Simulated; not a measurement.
System: AlH, net charge 0, triplet state. 
Coordinates optimised at B3LYP-D3(BJ)/def2-TZVP:
```xyz
2

Al     0.0000     0.0000    -0.1147
H      0.0000     0.0000     1.4914
```
Charge 0, spin multiplicity 3.

Wanted: vertical singlet-triplet gap (E(singlet) - E(triplet); the singlet is one closed-shell determinant, which may describe it poorly; each state is the SCF solution reached for its spin; for the singlet the Hartree-Fock reference is unstable and T1 is 0.014), in kcal/mol. Correlated levels leave the core frozen; radicals and triplets are spin-unrestricted; no spin-orbit term is included. No relativistic terms. CBS(X,Y): correlation extrapolated as X^-3; Hartree-Fock from the larger set. [CCSD(T)-MP2]/basis is that difference in the basis named.

```tsv
level	program	vertical singlet-triplet gap (kcal/mol)	minus last row
HF/aug-cc-pV(Q+d)Z	unnamed code	-26.4	16.8
SVWN5/def2-TZVPD	unnamed code	-41.0	2.2
MP2/aug-cc-pV(Q+d)Z	unnamed code	-39.9	3.3
MP2/def2-QZVPPD	unnamed code	-39.9	3.3
RI-MP2/aug-cc-pV(T+d)Z	unnamed code	-39.5	3.7
SCS-MP2/aug-cc-pV(T+d)Z	unnamed code	-43.7	-0.5
RI-MP2/CBS(def2-TZVPPD,def2-QZVPPD)+[CCSD(T)-MP2]/def2-SVPD	unnamed code	-45.0	-1.8
RI-MP2/CBS(def2-TZVPPD,def2-QZVPPD)+[CCSD(T)-MP2]/def2-TZVPPD	unnamed code	-44.1	-0.9
RI-MP2/CBS(def2-TZVPPD,def2-QZVPPD)+[CCSD(T)-MP2]/def2-QZVPPD	unnamed code	-43.6	-0.4
CCSD(T)/CBS(aug-cc-pV(T+d)Z,aug-cc-pV(Q+d)Z)	unnamed code	-43.2	0.0
```
